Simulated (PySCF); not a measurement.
The complex [Cr(NCSe)4]2- (charge -2) contains Cr(II), shell d4. The structure is a PBE0-D3(BJ)/def2-SVP, IEF-PCM water geometry optimised for multiplicity 5; coordination square planar, point group Cs, metal–donor distances 2.01 Å.

```
13

Cr    0.000    0.000    0.000
N     2.011    0.000    0.091
C     3.183    0.000    0.201
Se    4.946    0.000    0.366
N    -2.009    0.000    0.091
C    -3.180    0.000    0.206
Se   -4.942    0.000    0.382
N     0.003    2.010   -0.096
C     0.013    3.180   -0.219
Se    0.030    4.940   -0.410
N     0.003   -2.010   -0.096
C     0.013   -3.180   -0.219
Se    0.030   -4.940   -0.410
```

Method (PySCF 2.14, density fitting): CASSCF(4,5) with orbitals averaged over the states of highest spin, strongly contracted NEVPT2 on the averaged canonical orbitals; basis x2c-TZVPall on the metal, x2c-SVPall elsewhere; spin-free X2C; IEF-PCM water; spin-orbit coupling by state interaction with the mean-field operator over all roots.

(1) Which term lies lowest, and with what spin?

(2) Where do the spin-allowed transitions within the shell lie?

(3) Which is the lowest state of another spin?

(4) Give the fitted ligand-field and repulsion parameters.

(5) What are the magnetic parameters?

NEVPT2 lifts 5A'' from 16540 to 19286 cm⁻¹; on the d shell alone such lifts tend to overshoot. Gaps between spin states lean to high spin in this active space. The geometry optimisation stopped short of its thresholds.

The job took 100 s on one thread of Intel Xeon Platinum 8488C (shared host), with 288 basis functions and a peak of 1.6 GiB, launched as `OMP_NUM_THREADS=1 python lf_run.py task.json out`.

## Answers

(1) 5A' (S = 2, orbital degeneracy 1), orbital occupations from the lowest 1.0 1.0 1.0 1.0 0.0, by NEVPT2.

(2) By NEVPT2: 5A'' at 19286 cm⁻¹ (519 nm); 5A'' at 22188 cm⁻¹ (451 nm); 5A' at 22192 cm⁻¹ (451 nm); 5A' at 23185 cm⁻¹ (431 nm). The strongest, at 23185 cm⁻¹, has f = 5.6e-05.

(3) 3A' at 18273 cm⁻¹ by NEVPT2; CASSCF alone puts it at 20108 cm⁻¹ above the same ground state.

(4) At CASSCF level (the NEVPT2 levels don't fit a ligand-field model well): orbital energies 0, 920, 924, 3731, 21510 cm⁻¹; B = 971 cm⁻¹; C = 3671 cm⁻¹; B over its free-ion value at the same level 0.934; rms of the fit 336 cm⁻¹; ζ = 235 cm⁻¹ (free ion 239).

(5) The ground multiplet follows a spin Hamiltonian with S = 2, g = 1.980, 1.997, 1.997, D = -1.57 cm⁻¹, E/|D| = 0.00 (spin-orbit part alone); the lowest levels hold 100 % of the spin-free ground state. μeff is 4.89 μB at 300 K and 4.84 μB at 10 K; the spin-only value is 4.90 μB.
